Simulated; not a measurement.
Fe3+, configuration [Ne] 3s1.5 3p6 3d5 4d0.5 (fractional occupations, a model configuration).

Method: non-relativistic Kohn-Sham, LDA (Slater exchange, VWN5 correlation), spin-unpolarised, spherical densities, point nucleus; computed with a radial shooting solver on a logarithmic mesh with Libxc functionals.

Energy parts (eV):
part                      energy
total                 -34198.125
kinetic                34158.713
electron-nucleus      -80452.526
Hartree                13496.391
exchange-correlation   -1400.703

Orbitals (lengths in bohr, moments of r in powers of bohr; r(max) is where P^2 peaks; r(90%) holds 90 % of the orbital's charge):
\begin{tabular}{lrrrrr}
orbital & occ. & eigenvalue (eV) & <r> & r(max) & r(90%) \\ \hline
1s & 2 & -6964.856 & 0.05924 & 0.03902 & 0.106 \\
2s & 2 & -850.5570 & 0.2706 & 0.2256 & 0.419 \\
2p & 6 & -741.4428 & 0.2369 & 0.1809 & 0.388 \\
3s & 1.5 & -135.0564 & 0.8093 & 0.7050 & 1.21 \\
3p & 6 & -102.7936 & 0.8407 & 0.7096 & 1.29 \\
3d & 5 & -49.6766 & 0.9495 & 0.6796 & 1.58 \\
4s & 0 & -33.7634 & 2.220 & 1.984 & 3.23 \\
4p & 0 & -26.5476 & 2.521 & 2.237 & 3.69 \\
4d & 0.5 & -16.5733 & 3.385 & 3.057 & 4.98 \\
\end{tabular}

The highest occupied level is 4d at -16.573 eV. The configuration is held as typed, so some empty levels lie below it. The density falls to 0.001 e/bohr^3 at r = 3.62 bohr.

Timing: the calculation behind this took 0.11 s on one thread (processor not recorded).
